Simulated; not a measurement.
Reactions of `C[NH][SnH2][O]C`.

Computed with an electronic-structure code on PBE0-D4/def2-TZVP structures; ΔE is electronic, products minus reactants. CBS: MP2 limit from def2 TZ/QZ plus the TZ coupled-cluster correction, frozen cores. This one scheme is used for every species. Elements past krypton have def2 core potentials. For Ga, Ge, Sn outer-core shells are correlated without core-valence functions, which leaves a few kJ/mol of doubt a bond. Scalar relativity is left out up to krypton. Each species was taken in one conformer, which may not be the lowest.

**Question.** Order these by ΔE at CCSD(T)/CBS, lowest first. (Best estimate.)
A. `C[NH][SnH2][O]C` + `[CH2]1[O][AlH][GeH2]1` → `[CH3][GeH]1[CH2][O][AlH]1` + `C[O][SnH2][NH2]`
B. `C[NH][SnH2][O]C` + `OB(F)F` → `COB(F)F` + `C[NH][SnH2][OH]`
C. `C[NH][SnH2][O]C` + `CNC` → `CN(C)C` + `C[NH][SnH2][OH]`
D. `C[NH][SnH2][O]C` + `[CH3][Ga]([NH2])[OH]` → `C[O][Ga]([CH3])[NH2]` + `C[O][SnH2][NH2]`

**Answer.** A (-70.5 kJ/mol), C (-43.8 kJ/mol), B (-4.4 kJ/mol), D (+18.1 kJ/mol).

Largest T1 diagnostic: 0.014, for `[CH2]1[O][AlH][GeH2]1`.

Wall times of runs on species here: PBE0-D4/def2-TZVP vibrational analysis (8 runs), 20 s to 4.7 min each. They ran on 2 to 4 threads of various AMD EPYC, Arm Neoverse and Intel Xeon processors (where recorded), plus one NVIDIA H100 GPU for one of the runs. Some shared hosts and GPUs; development build.
